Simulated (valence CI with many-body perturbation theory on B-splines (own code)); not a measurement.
## Mc⁴¹⁺: calculated level list

Level of theory: relativistic CI+MBPT: six valence electrons over a frozen Dirac-Fock core [Xe] 4f14, a basis of 7 s, 7 p, 8 d, 6 f, 4 g, 1 h functions for each j, with the one-electron correlation potential Σ1 (screened to all orders), the two-electron term Σ2, the three-electron term Σ3, Breit, model QED; selected single and double excitations, second order for the rest, scaled by the run's own slope (own B-spline code, finite nucleus).

No measured spectrum was set against this ion. As an estimate, large intervals hold to a few tenths of a per cent, small ones and those within an open d or f shell to about a per cent. Among the levels kept, up to 560 cm⁻¹ of a level comes from second order outside the variational space, and about a tenth of that is noise between levels of different J, which matters for small intervals. The list stops below the first excitations out of the core. Only levels of the ground parity were solved; by the run's estimate the other parity begins above the list, which can be wrong where configurations are misplaced. The start configuration was taken from a lighter ion of the sequence.

Levels 1 to 30 of 30, with energies above the lowest level, (5d3/2^4 5d5/2^2) J=4. "Leading %" is the weight of the configuration and term that name the level; weights of strongly mixed levels are sums over their largest components and can fall short, and the name can then belong to a minority configuration. In the jj column 3d3/2^4 stands for four electrons in 3d with j = 3/2. Lifetimes count E1, E2, E3, M1 and M2 decay at the calculated energies, and are blank where another channel may lead or the interval is too uncertain; long ones can be off by a factor of two.

```csv
No.,Configuration,Term,J,E (cm⁻¹),Leading %,Lifetime,g,Leading jj
1,5d6,3F,4,0,42,,1.219,5d3/2^4 5d5/2^2 (99 %)
2,5d6,3P,2,20078,36,190 s,1.232,5d3/2^4 5d5/2^2 (99 %)
3,5d6,3P,0,72723,59,393 ms,,5d3/2^4 5d5/2^2 (98 %)
4,5d6,5D,3,348940,55,950 ns,1.320,5d3/2^3 5d5/2^3 (99 %)
5,5d6,5D,4,351450,46,1.08 μs,1.192,5d3/2^3 5d5/2^3 (99 %)
6,5d6,5D,1,361820,40,813 ns,1.217,5d3/2^3 5d5/2^3 (99 %)
7,5d6,3G,5,375080,62,4.80 μs,1.133,5d3/2^3 5d5/2^3 (99 %)
8,5d6,3H,6,377820,63,2.52 ms,1.101,5d3/2^3 5d5/2^3 (99 %)
9,5d6,3F,2,391940,46,1.69 μs,1.010,5d3/2^3 5d5/2^3 (99 %)
10,5d6,3D,3,396750,33,2.80 μs,1.071,5d3/2^3 5d5/2^3 (99 %)
11,5d6,3P,0,414900,54,,,5d3/2^3 5d5/2^3 (97 %)
12,5d6,3P,1,430730,74,2.19 μs,1.289,5d3/2^3 5d5/2^3 (99 %)
13,5d6,1G,4,435650,49,50.0 μs,1.056,5d3/2^3 5d5/2^3 (99 %)
14,5d6,1D,2,436620,29,12.3 μs,1.124,5d3/2^3 5d5/2^3 (98 %)
15,5d6,3F,3,436840,58,4.50 μs,1.061,5d3/2^3 5d5/2^3 (99 %)
16,5d6,5D,2,713910,66,468 ns,1.425,5d3/2^2 5d5/2^4 (99 %)
17,5d6,5D,0,720230,66,419 ns,,5d3/2^2 5d5/2^4 (99 %)
18,5d6,3H,4,731970,42,606 ns,1.112,5d3/2^2 5d5/2^4 (99 %)
19,5d6,5D,3,736260,37,631 ns,1.205,5d3/2^2 5d5/2^4 (98 %)
20,5d6,3H,5,745290,62,1.01 μs,1.091,5d3/2^2 5d5/2^4 (99 %)
21,5d6,1I,6,756560,63,1.76 μs,1.057,5d3/2^2 5d5/2^4 (99 %)
22,5d6,3D,1,760720,51,738 ns,0.982,5d3/2^2 5d5/2^4 (98 %)
23,5d6,3F,3,760810,43,907 ns,0.998,5d3/2^2 5d5/2^4 (99 %)
24,5d6,1G,4,772170,47,1.25 μs,1.043,5d3/2^2 5d5/2^4 (99 %)
25,5d6,3F,2,773810,35,1.11 μs,1.053,5d3/2^2 5d5/2^4 (99 %)
26,5d6,3F,2,805450,62,703 ns,0.918,5d3/2^2 5d5/2^4 (99 %)
27,5d6,3F,4,818460,61,1.16 μs,1.160,5d3/2^2 5d5/2^4 (99 %)
28,5d6,1D,2,858810,71,1.35 μs,1.037,5d3/2^2 5d5/2^4 (98 %)
29,5d6,1S,0,906340,76,1.04 μs,,5d3/2^2 5d5/2^4 (98 %)
30,5d6,3P,1,1099500,57,306 ns,1.497,5d3/2 5d5/2^5 (99 %)
```

The ionisation energy to 5d5 2D_5/2 of the next ion comes out as 1543.9 eV. All 30 levels together are meant to be complete up to 1119100 cm⁻¹.

Time and hardware: the calculation behind this needed 38 min on one thread of Intel Xeon at 2.3 GHz. The host was shared, so the time is rough.
